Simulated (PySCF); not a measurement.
**MP2, SCS-MP2 and SOS-MP2 from spin components**

System: CH$_{4}$N, charge -1, singlet, at a GFN2-xTB geometry (a state made from the parent by changing its charge). Level: MP2/aug-cc-pVDZ run with PySCF. Sums are taken with unrounded values, so a last digit can differ.

PySCF was given this input:
```python
from pyscf import gto, scf, mp

mol = gto.M(
    atom='''
C    -0.550091    0.137631    0.116936
N     0.705914   -0.290934   -0.231033
H    -0.839224    0.171356    1.261819
H    -1.307578   -0.532881   -0.331230
H    -0.891479    1.218334   -0.216274
H     1.397430    0.353939    0.201303
''',
    basis='aug-cc-pvdz',
    charge=-1,
    spin=0,
    verbose=4,
)

mf = scf.RHF(mol)
mf.kernel()

pt = mp.MP2(mf)
pt.kernel()
print('E(MP2) = %.10f' % pt.e_tot)
```

It gave an SCF energy of -94.556157 Eh, a same-spin correlation energy of -0.089193 Eh and an opposite-spin one of -0.279592 Eh.

### Question
Work out the MP2, SCS-MP2 (6/5 and 1/3) and SOS-MP2 (1.3 and 0) correlation and total energies.

### Answer
MP2: -0.279592 + (-0.089193) = -0.368785 Eh, total -94.924942 Eh, as the program printed. SCS-MP2: 1.2 × (-0.279592) + (-0.089193)/3 = -0.365241 Eh, total -94.921398 Eh. SOS-MP2: 1.3 × (-0.279592) = -0.363469 Eh, total -94.919626 Eh. Opposite spins carry 76 % of the MP2 correlation; same-spin pairs are already kept apart by exchange.
